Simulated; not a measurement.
`N[SiH2]N1C[SiH2]1` + `BO` → `BO[SiH2]N` + `C1N[SiH2]1`  (ligand exchange at the Si–N bond)

Program: an electronic-structure code. Geometries: PBE0-D4/def2-TZVP. ΔE: electronic, gas phase. CBS: MP2 limit from def2 TZ/QZ plus the TZ coupled-cluster correction, frozen cores. This one scheme is used for every species. DFT in def2-TZVPP. B3LYP here is the variant with VWN-RPA as its local correlation; programs differ in this. One conformer a species, not always the lowest.

**Question.** Is it downhill or uphill in electronic energy at CCSD(T)/CBS, and by how much? (Best estimate.)

**Answer.** The program gave: Downhill: ΔE = -4.6 kcal/mol.

**Question.** What do these levels give: B3LYP-D4, r2SCAN0-D4, ωB97M-V, B2PLYP, PBE, r2SCAN, r2SCANh, RPA@PBE/def2-TZVPP, MP2/def2-QZVPP, SCS-MP2/def2-QZVPP, HF/CBS(def2), CCSD/CBS(def2)? (An estimate is asked.)

**Answer.** The program gave: B3LYP-D4 -4.3, r2SCAN0-D4 -4.7, ωB97M-V -4.8, B2PLYP -5.2, PBE -4.7, r2SCAN -5.2, r2SCANh -5.2, RPA@PBE/def2-TZVPP -4.7, MP2/def2-QZVPP -3.9, SCS-MP2/def2-QZVPP -4.5, HF/CBS(def2) -6.6, CCSD/CBS(def2) -4.9 kcal/mol.

Largest T1 diagnostic among the species: 0.014.

The D4 term adds +1.5 kcal/mol with B3LYP and +0.9 kcal/mol with PBE0; it sums over pairs of atoms, weighted by their polarisabilities, and B3LYP, whose exchange is more repulsive, gets the larger term. In def2-TZVPP, CCSD(T) changes the Hartree–Fock value by +2.0 kcal/mol (the triples alone add +0.3 kcal/mol) and MP2 changes it by +2.7 kcal/mol. At CCSD(T), def2-SVP lies +2.1 kcal/mol from the extrapolated value and def2-TZVPP +0.1 kcal/mol.

Wall-clock times of runs on species here (5 to 13 atoms): CCSD(T)/def2-SVP single point (4 runs), 0.3 to 7 s each; r2SCAN0-D4/def2-TZVPP single point (4 runs), 1.3 to 6.5 s each; PBE0-D4/def2-TZVP relaxation (4 runs), 3.9 to 72 s each; PBE0-D4/def2-TZVP vibrational analysis (4 runs), 13 s to 3.4 min each. They ran on 2 to 4 threads of Arm Neoverse V1 or Arm Neoverse V2 (where recorded). Some hosts were shared, and the program was a development build.
